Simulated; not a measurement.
Reactions of `[CH3][Al]([OH])[O][SiH3]`.

Calculated with an electronic-structure code (gas phase, PBE0-D4/def2-TZVP geometries, no zero-point term in ΔE). CCSD(T)/CBS adds triple-zeta CCSD(T) − MP2 to the extrapolated MP2 energy (def2 sets, frozen cores). This one scheme is used for every species. def2 core potentials past Kr. For Sb outer-core shells are correlated without core-valence functions, which leaves a few kJ/mol of doubt a bond. One conformer a species, not always the lowest.

Task: Order these by ΔE at CCSD(T)/CBS, lowest first. (Estimate.)
A. `[CH3][Al]([OH])[O][SiH3]` + `BN(C)[SiH2]S` → `[OH][Al]([SH])[O][SiH3]` + `BN(C)[SiH2]C`
B. `[CH3][Al]([OH])[O][SiH3]` + `C[Si](O)(O)[SiH3]` → `[OH][Al]([OH])[O][SiH3]` + `C[Si](C)(O)[SiH3]`
C. `[CH3][Al]([OH])[O][SiH3]` + `C[SiH]([SiH3])[SbH2]` → `[CH3][Al]([SiH3])[O][SiH3]` + `C[SiH](O)[SbH2]`
D. `[CH3][Al]([OH])[O][SiH3]` + `CB(C)C` → `CB(C)C[SiH3]` + `[CH3][Al]([OH])[OH]`
E. `[CH3][Al]([OH])[O][SiH3]` + H₂S → `[CH3][Al]([OH])[SH]` + `O[SiH3]`
F. `[CH3][Al]([OH])[O][SiH3]` + `N=[C](N)[AlH][F]` → `[CH3][Al]([OH])[C](=N)N` + `[F][AlH][O][SiH3]`

Result: A (-12.2 kcal/mol), B (-6.3 kcal/mol), F (-1.6 kcal/mol), E (+11.5 kcal/mol), C (+14.4 kcal/mol), D (+23.3 kcal/mol).

Largest T1 diagnostic: 0.014, for `N=[C](N)[AlH][F]`.

Wall-clock times of runs on species here: PBE0-D4/def2-TZVP vibrational analysis (14 runs), 2.9 s to 5.2 min each. They ran on 2 to 4 threads of various AMD EPYC, Arm Neoverse and Intel Xeon processors (where recorded). Some shared hosts; development build.
